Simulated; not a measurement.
A nudged elastic band was laid between two geometries of CH3AlFN (7 atoms, charge 0, multiplicity 1).

These are results of RKS PBE0/def2-SVP, not measurements.

* movable images: 5
* climbing image: from the first iteration
* spring: 5.0 eV/Å²
* optimiser: fire
* start path: through a guess of the saddle point
* force threshold: 0.05 eV/Å
* iteration limit: 60
* end points: relaxed

First end point:

```xyz
7
Properties=species:S:1:pos:R:3
N -0.897 1.451 0.296
C 0.094 0.704 0.604
Al 0.501 -0.997 -0.317
F -0.598 -1.329 -1.529
H -1.434 1.042 -0.481
H 0.721 1.081 1.438
H 1.675 -2.019 -0.057
```

Last end point:

```xyz
7
Properties=species:S:1:pos:R:3
N -0.897 1.462 0.278
C 0.077 0.698 0.603
Al 0.435 -0.986 -0.359
F 1.693 -1.992 0.061
H -1.425 1.073 -0.517
H 0.690 1.056 1.453
H -0.512 -1.380 -1.564
```

Task: What changes between the two ends?

Result: No bond is made or broken. The dihedral N1–C2–Al3–F4 goes from 0 to -180°.

Task: Give the energies along the band, and the barrier.

Result: The forces met the threshold. The highest image is number 3 of 0 to 6, 0.144 eV above the ends, which have the same energy within 2 meV. Another band between the same ends (5 images) ends at a top of the same energy, where a vibrational analysis finds 1 clearly imaginary mode.

| image | path coordinate (Å) | energy (eV) | dihedral N1–C2–Al3–F4 (°) |
| --- | --- | --- | --- |
| 0 | 0.00 | 0.000 | 0 |
| 1 | 0.76 | 0.042 | 29 |
| 2 | 1.51 | 0.112 | 58 |
| 3 | 2.27 | 0.144 | 88 |
| 4 | 3.06 | 0.114 | 117 |
| 5 | 3.85 | 0.041 | 147 |
| 6 | 4.64 | 0.000 | -180 |

Task: What is the geometry of the highest image?

Result: 
```xyz
7
Properties=species:S:1:pos:R:3
N -0.994 1.322 0.666
C 0.143 0.813 0.371
Al 0.487 -0.966 -0.434
F 0.498 -1.107 -2.096
H -1.769 0.703 0.397
H 1.006 1.455 0.650
H 0.691 -2.289 0.401
```

Run time: 6.8 min on 1 thread of Intel(R) Xeon(R) Platinum 8375C CPU @ 2.90GHz (Ice Lake), on a shared host, peak memory 0.15 GiB.
